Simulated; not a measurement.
Reaction (redistribution): `[SiH3][O][Mg][SH]` + `C[CH2][Al]([OH])[F]` → `[OH][Al]([F])[CH2][SiH3]` + `C[O][Mg][SH]`

Gas-phase electronic energies from the program, PBE0-D4/def2-TZVP geometries. CCSD(T)/CBS adds triple-zeta CCSD(T) − MP2 to the extrapolated MP2 energy (def2 sets, frozen cores). Functionals use def2-TZVPP. For Mg outer-core shells are correlated without core-valence functions, which leaves a few kJ/mol of doubt a bond. Each species was taken in one conformer, which may not be the lowest.

`[SiH3][O][Mg][SH]`:

```xyz
8

Si    0.462   -1.213    1.332
O     0.194   -0.111    0.185
Mg   -0.109    1.108   -1.086
S    -0.463    2.673   -2.704
H    -0.446   -1.011    2.499
H     0.236   -2.596    0.819
H     1.865   -1.141    1.834
H    -1.740    2.291   -2.880
```

`C[CH2][Al]([OH])[F]`:

```xyz
11

C     0.048   -1.100   -1.068
C    -0.266   -0.796    0.397
Al   -0.023    1.050    0.943
O     0.494    2.219   -0.162
F    -0.320    1.514    2.503
H     1.084   -0.862   -1.317
H    -0.113   -2.156   -1.304
H    -0.579   -0.514   -1.745
H     0.347   -1.419    1.060
H    -1.299   -1.077    0.636
H     0.627    3.140    0.057
```

`[OH][Al]([F])[CH2][SiH3]`:

Cartesian coordinates in Å:
```
O 1.681 -0.547 1.951
Al 0.591 0.528 1.243
F -0.233 1.589 2.202
C 0.315 0.514 -0.663
Si -1.091 -0.566 -1.254
H 1.854 -0.600 2.889
H 1.238 0.168 -1.141
H 0.122 1.538 -0.999
H -0.866 -1.978 -0.841
H -2.375 -0.113 -0.653
H -1.234 -0.532 -2.735
```

`C[O][Mg][SH]`:

```xyz
8

C    -0.381    1.366   -1.079
O    -0.201    0.267   -0.268
Mg    0.027   -1.133    0.763
S     0.302   -2.963    2.101
H    -0.224    2.306   -0.530
H     0.318    1.365   -1.927
H    -1.397    1.401   -1.497
H     1.555   -2.608    2.437
```

| level | ΔE (kcal/mol) |
| --- | --- |
| PBE | 33.0 |
| MP2/def2-TZVPP | 37.8 |
| SCS-MP2/def2-TZVPP | 37.8 |
| CCSD(T)/def2-TZVPP | 36.6 |
| HF/def2-QZVPP | 38.7 |
| MP2/def2-QZVPP | 38.2 |
| HF/CBS(def2) | 38.7 |
| MP2/CBS(def2) | 38.3 |

(1) What does CCSD(T)/CBS give? (Estimate.)

Largest T1 diagnostic among the species: 0.012.

Answers

(1) Computed: +37.1 kcal/mol. The listed levels differ from it by -4.1, 0.7, 0.7, -0.5, 1.6, 1.1, 1.6, 1.2 kcal/mol.

From PBE to PBE0 (25 % exact exchange), in def2-TZVPP and without D4, ΔE moves by +1.2 kcal/mol.

CCSD(T)/CBS has its own doubt, a few kJ/mol and more with outer-core shells, so smaller differences from it don't rank the levels.

Wall times of runs on species here (8 to 11 atoms): PBE0-D4/def2-TZVPP single point (4 runs), 1.5 to 3.8 s each; MP2/def2-QZVPP single point (4 runs), 9.5 to 21 s each; PBE0-D4/def2-TZVP relaxation (4 runs), 14 to 32 s each; PBE0-D4/def2-TZVP vibrational analysis (3 runs), 52 s to 2 min each; CCSD(T)/def2-TZVPP single point (4 runs), 23 s to 2.5 min each. They ran on 2 to 4 threads of Arm Neoverse V2 (where recorded). Some hosts were shared with other jobs. The program was a development build.
